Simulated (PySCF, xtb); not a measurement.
# Two structures of C2H2Al2

We compare X, `[Al][C]#[C][AlH2]`, a singlet, with Y, a singlet given by its coordinates. Both are isolated molecules in the gas phase, relaxed with PBE0-D3(BJ)/pcseg-1.

X (Å):

| atom | x (Å) | y (Å) | z (Å) |
| --- | --- | --- | --- |
| C | 1.5868 | 1.0646 | -2.4141 |
| C | 1.6243 | 1.5318 | -1.2721 |
| Al | 1.5238 | 0.3329 | -4.1825 |
| Al | 1.6879 | 2.2898 | 0.5593 |
| H | 0.7452 | -1.0275 | -4.4126 |
| H | 2.2521 | 1.1130 | -5.3535 |

Y (Å):

```xyz
6

C     1.6961    0.6158   -2.6235
C     2.6973    0.6339   -1.7220
Al    1.9084    2.4022   -2.0642
Al    4.0644    1.0523   -0.4036
H     1.3020   -0.2548   -3.1572
H     1.4330    3.8893   -2.1854
```

Close contacts (Å): C1–C2 1.35, C1–Al3 1.88, C2–Al3 1.97, C2–Al4 1.94, Al3–Al4 3.04, C1–H5 1.09, Al3–H6 1.57.

**Question.** Which of the two would you expect CCSD(T)/def2-SVP + ΔMP2/def2-TZVPP electronic energies to favour?

**Answer.** Structure X; the calculation gives E(Y) − E(X) = +17.9 kcal/mol.

The same difference at several levels:

| level | geometry | E(Y) − E(X) (kcal/mol) | departure from the last row (kcal/mol) | job, with rough time for the two |
| --- | --- | --- | --- | --- |
| PBE0-D3(BJ)/pcseg-1 | PBE0-D3(BJ)/pcseg-1 | +10.6 | −7.2 | optimisation, 83 s |
| HF/def2-SVP | PBE0-D3(BJ)/pcseg-1 | +29.4 | +11.5 | part of the CCSD(T) run |
| MP2/def2-SVP | PBE0-D3(BJ)/pcseg-1 | +18.8 | +1.0 | part of the CCSD(T) run |
| CCSD(T)/def2-SVP | PBE0-D3(BJ)/pcseg-1 | +18.7 | +0.8 | single point |
| CCSD(T)/def2-SVP + ΔMP2/def2-TZVPP | PBE0-D3(BJ)/pcseg-1 | +17.9 |  | single point, 27 s |

The levels shown agree on the order. The largest departure from CCSD(T)/def2-SVP + ΔMP2/def2-TZVPP is that of HF/def2-SVP, 11.5 kcal/mol. No reliable frequencies are at hand for Y, so it isn't confirmed as a minimum. Levels run at GFN2-xTB geometries aren't shown. The last row adds to CCSD(T) the change of the MP2 difference between the two basis sets, here −0.8 kcal/mol.

The correlated steps freeze 12 core orbitals. Run with PySCF 2.14.0, xtb 6.7.1; the last row on 2 threads of Arm Neoverse V1 on a shared host.

Wall times with 6 atoms in the input: PySCF (9 runs), 0.81 s to 11 min each. They ran on 2 threads of Arm Neoverse V1. The times give a sense of scale. The machines were shared with other jobs.
